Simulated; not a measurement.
Reactions of `CO[Si](N)(F)[SiH3]`.

Program: an electronic-structure code. Geometries: PBE0-D4/def2-TZVP. ΔE: electronic, gas phase. CCSD(T)/CBS adds triple-zeta CCSD(T) − MP2 to the extrapolated MP2 energy (def2 sets, frozen cores). This one scheme is used for every species. Functionals use def2-TZVPP. No spin–orbit coupling; open shells (•) take unrestricted orbitals. Each species was taken in one conformer, which may not be the lowest.

```json
{"reaction": "`CO[Si](N)(F)[SiH3]` + `N=C(O)[SiH3]` → `CO[SiH](N)F` + `N=C([SiH3])O[SiH3]`", "r2SCAN-D4 (kJ/mol)": "-83", "B2PLYP (kJ/mol)": "-95", "PBE-D4 (kJ/mol)": "-64", "CCSD(T)/CBS(def2) (kJ/mol)": "-92"}
{"reaction": "`CO[Si](N)(F)[SiH3]` → `C[O]`• + `N[Si](F)[SiH3]`•", "r2SCAN-D4 (kJ/mol)": "480", "B2PLYP (kJ/mol)": "498", "PBE-D4 (kJ/mol)": "476", "CCSD(T)/CBS(def2) (kJ/mol)": "527"}
{"reaction": "`CO[Si](N)(F)[SiH3]` + `CC(=O)O[SiH2]F` → `N[Si](F)(F)[SiH3]` + `CO[SiH2]OC(C)=O`", "r2SCAN-D4 (kJ/mol)": "0", "B2PLYP (kJ/mol)": "-1", "PBE-D4 (kJ/mol)": "0", "CCSD(T)/CBS(def2) (kJ/mol)": "0"}
{"reaction": "`CO[Si](N)(F)[SiH3]` → `CO[SiH2]N[SiH2]F`", "r2SCAN-D4 (kJ/mol)": "-43", "B2PLYP (kJ/mol)": "-55", "PBE-D4 (kJ/mol)": "-30", "CCSD(T)/CBS(def2) (kJ/mol)": "-53"}
{"reaction": "`CO[Si](N)(F)[SiH3]` + HCl → `CO[Si](N)([SiH3])Cl` + H–F", "r2SCAN-D4 (kJ/mol)": "44", "B2PLYP (kJ/mol)": "48", "PBE-D4 (kJ/mol)": "35", "CCSD(T)/CBS(def2) (kJ/mol)": "39"}
{"reaction": "`CO[Si](N)(F)[SiH3]` + H₂O → `CO[Si](N)(O)[SiH3]` + H–F", "r2SCAN-D4 (kJ/mol)": "46", "B2PLYP (kJ/mol)": "48", "PBE-D4 (kJ/mol)": "43", "CCSD(T)/CBS(def2) (kJ/mol)": "45"}
{"reaction": "`CO[Si](N)(F)[SiH3]` + `C=C` → `C=C[Si](N)(F)OC` + SiH₄", "r2SCAN-D4 (kJ/mol)": "-17", "B2PLYP (kJ/mol)": "-20", "PBE-D4 (kJ/mol)": "-6", "CCSD(T)/CBS(def2) (kJ/mol)": "-19"}
{"reaction": "`CO[Si](N)(F)[SiH3]` → `CO[SiH3]` + `N[Si]F`", "r2SCAN-D4 (kJ/mol)": "172", "B2PLYP (kJ/mol)": "141", "PBE-D4 (kJ/mol)": "159", "CCSD(T)/CBS(def2) (kJ/mol)": "155"}
{"reaction": "`CO[Si](N)(F)[SiH3]` + H–F → `CO[Si](N)(F)F` + SiH₄", "r2SCAN-D4 (kJ/mol)": "-171", "B2PLYP (kJ/mol)": "-179", "PBE-D4 (kJ/mol)": "-144", "CCSD(T)/CBS(def2) (kJ/mol)": "-169"}
{"reaction": "`CO[Si](N)(F)[SiH3]` → `CO[Si](N)F`• + `[SiH3]`•", "r2SCAN-D4 (kJ/mol)": "319", "B2PLYP (kJ/mol)": "327", "PBE-D4 (kJ/mol)": "328", "CCSD(T)/CBS(def2) (kJ/mol)": "349"}
```

Largest T1 diagnostic: 0.019, for `C[O]`•.

Wall-clock times of runs on species here (2 to 15 atoms): PBE0-D4/def2-TZVPP single point (23 runs), 0.15 to 8 s each on 2 to 4 threads, plus one NVIDIA H100 GPU for 6 of the runs; r2SCAN-D4/def2-TZVPP single point (23 runs), 0.45 to 9.5 s each on 2 to 4 threads, plus one NVIDIA H100 GPU for 6 of the runs; CCSD(T)/def2-TZVPP single point (23 runs), 0.25 s to 7.8 min each on 2 to 4 threads, plus one NVIDIA H100 GPU for 8 of the runs; PBE0-D4/def2-TZVP relaxation (23 runs), 0.65 to 83 s each on 2 to 4 threads, plus one NVIDIA H100 GPU for 7 of the runs. They ran on various AMD EPYC, Arm Neoverse and Intel Xeon processors (where recorded). Some hosts and some GPUs were shared, so the times are rough. The program was a development build.
